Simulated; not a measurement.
Reactions of `OC(O)N[SiH3]`.

Program: an electronic-structure code. Geometries: PBE0-D4/def2-TZVP. ΔE: electronic, gas phase. CCSD(T)/CBS is the MP2 limit (def2-TZVPP, def2-QZVPP) plus CCSD(T) − MP2 in def2-TZVPP, frozen cores. This one scheme is used for every species. Functionals use def2-TZVPP. def2 core potentials past Kr. For Ga, I, Mg, Y outer-core shells are correlated without core-valence functions, which leaves a few kJ/mol of doubt a bond. Scalar relativity is left out up to krypton. Each species was taken in one conformer, which may not be the lowest.

| reaction | CCSD(T)/CBS(def2) (kJ/mol) |
| --- | --- |
| `OC(O)N[SiH3]` + `CO[SiH2]Cl` → `CO[SiH]([SiH3])Cl` + `NC(O)O` | 41 |
| `OC(O)N[SiH3]` + `[NH2][AlH][Cl]` → `[SiH3][NH][AlH][Cl]` + `NC(O)O` | ? |
| `OC(O)N[SiH3]` + `C[N](C)[Y]([OH])[OH]` → `C[N](C)[Y]([OH])[O][SiH3]` + `NC(O)O` | -77 |
| `OC(O)N[SiH3]` + `[NH2][Mg][OH]` → `[NH2][Mg][O][SiH3]` + `NC(O)O` | -87 |
| `OC(O)N[SiH3]` + `CI` → `[SiH3]CI` + `NC(O)O` | ? |
| `OC(O)N[SiH3]` + `N#CO` → `N#COC(O)O` + `N[SiH3]` | -5 |
| `OC(O)N[SiH3]` + `[OH][Ga]([OH])[F]` → `[OH][Ga]([F])[O][SiH3]` + `NC(O)O` | -60 |

Task: Fill in the missing values. (Best estimate.)

Result: Computed: `OC(O)N[SiH3]` + `[NH2][AlH][Cl]` → `[SiH3][NH][AlH][Cl]` + `NC(O)O`: -13.2 kJ/mol; `OC(O)N[SiH3]` + `CI` → `[SiH3]CI` + `NC(O)O`: +39.0 kJ/mol.

Largest T1 diagnostic: 0.014, for `[OH][Ga]([OH])[F]`.

Wall-clock times of runs on species here: PBE0-D4/def2-TZVP vibrational analysis (15 runs), 15 s to 3.2 min each. They ran on 2 to 4 threads of various AMD EPYC, Arm Neoverse and Intel Xeon processors (where recorded), plus one NVIDIA H100 GPU for one of the runs. Some shared hosts and GPUs; development build.
